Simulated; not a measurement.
Reaction (substitution at a C–N bond): `C#CN(C)[SiH2]F` + `[SiH3]S` → `C#CS[SiH3]` + `CN[SiH2]F`

Program: an electronic-structure code. Geometries: PBE0-D4/def2-TZVP. ΔE: electronic, gas phase. CCSD(T)/CBS is the MP2 limit (def2-TZVPP, def2-QZVPP) plus CCSD(T) − MP2 in def2-TZVPP, frozen cores. One conformer a species, not always the lowest.

`C#CN(C)[SiH2]F`:

Cartesian coordinates in Å:
```
C -1.427 -1.854 0.980
C -0.717 -1.012 0.496
N 0.080 -0.084 -0.049
C 0.345 -0.212 -1.481
Si 0.557 1.296 0.867
F -0.493 2.495 0.750
H -2.055 -2.593 1.415
H 0.771 -1.194 -1.697
H -0.571 -0.088 -2.064
H 1.061 0.553 -1.783
H 0.628 0.905 2.287
H 1.821 1.789 0.279
```

`[SiH3]S`:

Cartesian coordinates in Å:
```
Si -0.014 -0.389 -0.357
S -0.738 0.857 1.222
H 0.285 0.397 -1.581
H -1.117 -1.341 -0.625
H 1.208 -1.129 0.047
H 0.377 1.604 1.294
```

`C#CS[SiH3]`:

Cartesian coordinates in Å:
```
C 1.643 1.404 -0.886
C 0.694 0.685 -1.069
S -0.629 -0.309 -1.367
Si -0.977 -0.856 0.688
H 2.482 2.039 -0.726
H 0.213 -1.552 1.232
H -1.278 0.355 1.486
H -2.148 -1.765 0.641
```

`CN[SiH2]F`:

Z-matrix (Å, degrees):
```
C
N 1 1.449
H 1 1.096 2 112.9
H 1 1.094 2 111.2 3 122.0
H 1 1.092 2 109.4 3 -119.7
Si 2 1.693 1 125.5 3 98.3
H 2 1.007 1 113.9 3 -65.7
F 6 1.606 2 114.8 1 -76.1
H 6 1.481 2 108.5 1 41.1
H 6 1.480 2 108.0 1 165.7
```

```tsv
species	MP2/def2-TZVPP energy (Eh)
`C#CN(C)[SiH2]F`	-561.10665
`[SiH3]S`	-689.15038
`C#CS[SiH3]`	-765.12785
`CN[SiH2]F`	-485.13413
```

Work out ΔE.

ΔE = (-765.12785) + (-485.13413) − (-561.10665) − (-689.15038) = -0.00495 Eh = -13.0 kJ/mol. CCSD(T)/CBS gives -11.9 kJ/mol.

Largest T1 diagnostic among the species: 0.013.

In def2-TZVPP, CCSD(T) changes the Hartree–Fock value by −7.5 kJ/mol (the triples alone add −1.9 kJ/mol) and MP2 changes it by −11.4 kJ/mol.

Wall-clock times of runs on species here (6 to 12 atoms): PBE0-D4/def2-TZVPP single point (4 runs), 2.4 to 4 s each on 2 to 4 threads; MP2/def2-QZVPP single point (4 runs), 5.5 to 33 s each on 2 to 4 threads; CCSD(T)/def2-TZVPP single point (4 runs), 8 s to 4.9 min each on 2 to 4 threads, plus one NVIDIA H100 GPU for one of the runs; PBE0-D4/def2-TZVP vibrational analysis (3 runs), 28 s to 3.2 min each on 2 threads. They ran on AMD EPYC 7R13 or Arm Neoverse V1 (where recorded). Some hosts and some GPUs were shared, and the program was a development build.
